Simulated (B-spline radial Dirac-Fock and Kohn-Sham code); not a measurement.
**Ac: non-radiative channels of the 4f5/2 vacancy**

System: atomic actinium in the configuration [Rn] 6d1 7s2.

The computed values come from a radial B-spline solver: independent-particle radiative and Coulomb Auger rates from relativistic LDA hole-state orbitals, with Dirac-Fock energies. Kinetic energies are configuration averages from the vacuum level; the two-hole energies are estimated from single-hole states.

```
transition  kinetic energy (eV)  width (meV)  share (%)
   N6-O1P3                 5.70         1.88        1.7
   N6-O3O4                33.01         17.8       15.7
   N6-O2P1                38.28         5.83        5.1
   N6-O3O5                40.56         12.4       10.9
   N6-O2P2                58.50         2.90        2.6
   N6-O2P3                66.11         5.50        4.8
   N6-O3P1                80.87         2.89        2.5
   N6-O2Q1                87.53        0.803        0.7
   N6-O3P2                100.7         2.35        2.1
   N6-O3P3                108.7         1.55        1.4
   N6-O4O4                125.2         14.4       12.7
   N6-O3Q1                130.0        0.370        0.3
   N6-O4O5                131.4         21.6       19.0
   N6-O5O5                137.9         3.05        2.7
   N6-O4P1                172.4         1.48        1.3
   N6-O5P1                178.7        0.650        0.6
   N6-O4P2                192.4         5.38        4.7
   N6-O5P2                198.5         4.22        3.7
   N6-O4P3                200.1         3.83        3.4
   N6-O5P3                206.4         1.92        1.7
```

The listed channels hold 97 % of the non-radiative rate. Summed by principal shells, of 0.114 eV in all: NOO 60.9 %, NOP 36.7 %, NOQ 1.5 %, NPP 0.8 %.
